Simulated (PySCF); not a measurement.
C₃H₁₀O₂Si.
SMILES with atom numbers: `[CH3:1][CH:2]([CH3:3])[O:4][SiH2:5][OH:6]` (hydrogens: H7, H8, H9 on C1; H10 on C2; H11, H12, H13 on C3; H14, H15 on Si5; H16 on O6)

Structure used (PBE0-D3(BJ)/def2-SVP), in Å, numbered top down from 1:
```xyz
16
C3H10O2Si angstrom
C     -1.3071   -1.2569   -0.5139
C     -0.5062   -0.1285    0.1058
C     -1.1879    1.2213   -0.0399
O      0.7634   -0.1023   -0.5173
Si     2.1905    0.4216    0.1439
O      3.4254   -0.5502   -0.3734
H     -1.4446   -1.0750   -1.5908
H     -2.2974   -1.3442   -0.0426
H     -0.7773   -2.2131   -0.3945
H     -0.3763   -0.3402    1.1871
H     -0.5964    2.0154    0.4416
H     -1.2971    1.4758   -1.1055
H     -2.1864    1.2139    0.4229
H      2.5644    1.7822   -0.3192
H      2.0158    0.3887    1.6326
H      3.3042   -1.4968   -0.2554
```

Level: PBE0/def2-SVPD in PySCF, non-relativistic, on one gas-phase PBE0-D3(BJ)/def2-SVP geometry that isn't relaxed in the solvent. The solvent is an IEF-PCM continuum (van der Waals radii × 1.2), and excitations are vertical TDDFT with non-equilibrium linear response and a frozen core. The model holds no explicit solvent molecules, cavitation or dispersion.

| run | E − E(gas) (kcal/mol) | HOMO (eV) | HOMO–LUMO gap (eV) | dipole (D) | lowest singlet (eV) | static polarisability (au) |
| --- | --- | --- | --- | --- | --- | --- |
| gas | 0.00 | -8.14 | 8.35 | 2.16 | 7.14 | 71.8 |
| P | -4.95 | -8.10 | 8.48 | 2.83 | 7.25 | 92.8 |
| Q | -5.20 | -8.10 | 8.48 | 2.87 | 7.25 | 94.1 |

The runs were made in acetone and dimethylsulfoxide. Which run belongs to which solvent?

P = acetone, Q = dimethylsulfoxide. The dielectric constants are 20.49 (acetone), 46.83 (dimethylsulfoxide), and the energy falls further as ε rises. The optical constants n² used for the excitations are 1.85, 2.19 in the same order. In this model the ground state sees the solvent through ε alone.

How constant is the ratio of the lowering to (ε − 1)/(2ε + 1)?

| solvent | (ε − 1)/(2ε + 1) | E − E(gas) (kcal/mol) | ratio (kcal/mol) | polarisation term (kcal/mol) |
| --- | --- | --- | --- | --- |
| acetone | 0.464 | -4.95 | -10.7 | -5.63 |
| dimethylsulfoxide | 0.484 | -5.20 | -10.7 | -5.96 |

The ratio changes by +0.8 % in size from acetone to dimethylsulfoxide. The polarisation term is half the interaction of the solute with the induced surface charges.

Run times: 3 timed runs behind this (TDDFT PBE0/def2-SVPD; inputs of 16 atoms) took 26 to 33 s of wall time each, on one thread (processor not recorded).
